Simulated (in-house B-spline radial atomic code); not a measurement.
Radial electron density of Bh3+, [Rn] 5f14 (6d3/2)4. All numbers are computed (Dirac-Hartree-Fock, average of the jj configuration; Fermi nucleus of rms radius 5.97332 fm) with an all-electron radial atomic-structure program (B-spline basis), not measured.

Columns: r (bohr), 4πr²n(r) (electrons per bohr), bar.

```
0.000187    6.649 #
0.000233    9.118 ##
0.000292    12.43 ###
0.000364     16.6 ###
0.000455    22.03 ####
0.000568    28.88 ######
 0.00071    37.54 ########
0.000887    48.25 ##########
 0.00111    61.38 ############
 0.00138    76.52 ################
 0.00173    94.63 ###################
 0.00216    114.3 #######################
  0.0027      135 ###########################
 0.00337    154.7 ###############################
 0.00421    171.4 ###################################
 0.00525    182.3 #####################################
 0.00656    185.3 ######################################
  0.0082    179.9 #####################################
  0.0102    169.1 ##################################
  0.0128    158.9 ################################
   0.016    158.5 ################################
  0.0199    172.5 ###################################
  0.0249    196.4 ########################################
  0.0311    213.7 ###########################################
  0.0389    208.7 ##########################################
  0.0486    186.7 ######################################
  0.0606    176.8 ####################################
  0.0758    196.7 ########################################
  0.0946    216.3 ############################################
   0.118    194.1 #######################################
   0.148    152.4 ###############################
   0.184    151.1 ###############################
    0.23    166.7 ##################################
   0.288    134.6 ###########################
   0.359    81.75 #################
   0.449    63.88 #############
   0.561    64.55 #############
     0.7    52.27 ###########
   0.875     34.7 #######
    1.09     22.4 #####
    1.36    13.66 ###
     1.7    7.119 #
    2.13    3.051 #
    2.66    1.079 
    3.32   0.2876 
    4.15  0.04888 
    5.18 0.004523 
    6.47 0.000184
```

On this grid the curve has 5 maxima, near 0.00656, 0.0311, 0.0946, 0.23, 0.561 bohr.

The 6p1/2 radial function P(r) = rR(r), positive near the nucleus, with its small component Q(r) (sign convention: Q ≈ (P' + κP/r)/2c):

```csv
r (bohr),P,Q
0.000187,0.007215,0.01821
0.000292,0.01115,0.02452
0.000455,0.01619,0.0324
0.00071,0.023,0.04221
0.00111,0.03262,0.05414
0.00173,0.04649,0.06777
0.0027,0.06709,0.082
0.00421,0.09741,0.09387
0.00656,0.1398,0.0979
0.0102,0.1902,0.08611
0.016,0.227,0.05029
0.0249,0.1906,-0.00459
0.0389,0.008785,-0.05053
0.0606,-0.2552,-0.04183
0.0946,-0.2348,0.01722
0.148,0.2693,0.03444
0.23,0.306,-0.01526
0.359,-0.5115,-0.01901
0.561,-0.1941,0.01603
0.875,0.9766,0.01044
1.36,0.9045,-0.001345
2.13,0.2632,-0.001338
3.32,0.02496,-0.000157
```

The run behind this needed 1.4 s of wall time on one thread (processor not recorded).
